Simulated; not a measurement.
Species: Cd+. Configuration: [Kr] 4d10 5s1. All-electron calculation, Dirac Kohn-Sham, PBE, spin-unpolarised, spherical densities, point nucleus. Program: a radial shooting solver on a logarithmic mesh with Libxc functionals.

Normalised radial functions P(r) = r R(r) (large component), r in bohr:

r,3d5/2,4d5/2,5s1/2
0.002836,0.0001,0.0000,0.0359
0.003783,0.0002,0.0001,0.0448
0.005046,0.0004,0.0001,0.0548
0.00673,0.0009,0.0003,0.0654
0.008976,0.0020,0.0007,0.0753
0.01188,0.0044,0.0015,0.0822
0.01584,0.0097,0.0034,0.0830
0.02113,0.0212,0.0073,0.0730
0.02818,0.0449,0.0155,0.0470
0.03758,0.0921,0.0317,0.0025
0.04973,0.1779,0.0611,-0.0546
0.06632,0.3318,0.1133,-0.1119
0.08846,0.5772,0.1953,-0.1375
0.118,0.9201,0.3055,-0.0972
0.1574,1.3154,0.4200,0.0175
0.2082,1.6388,0.4816,0.1514
0.2777,1.7507,0.4150,0.2049
0.3704,1.5352,0.1588,0.0856
0.494,1.0584,-0.2551,-0.1569
0.6589,0.5439,-0.6796,-0.3195
0.8788,0.1943,-0.9250,-0.2140
1.163,0.0461,-0.9062,0.1215
1.551,0.0060,-0.6979,0.4924
2.068,0.0004,-0.4354,0.6850
2.759,0.0000,-0.2178,0.6339
3.68,0.0000,-0.0829,0.4202
4.868,0.0000,-0.0230,0.1994
6.493,0.0000,-0.0038,0.0592
8.661,0.0000,-0.0003,0.0098

3d5/2: eigenvalue -399.22 eV, 0 radial nodes, <r> = 0.336 bohr, 90 % of the charge inside 0.531 bohr. 4d5/2: eigenvalue -20.228 eV, 1 radial node at r = 0.417 bohr, <r> = 1.28 bohr, 90 % of the charge inside 2.04 bohr. 5s1/2: eigenvalue -13.057 eV, 4 radial nodes at r = 0.0381, 0.152, 0.413, 1.06 bohr, <r> = 2.65 bohr, 90 % of the charge inside 3.93 bohr.

The run behind this took 0.16 s on one thread (processor not recorded).
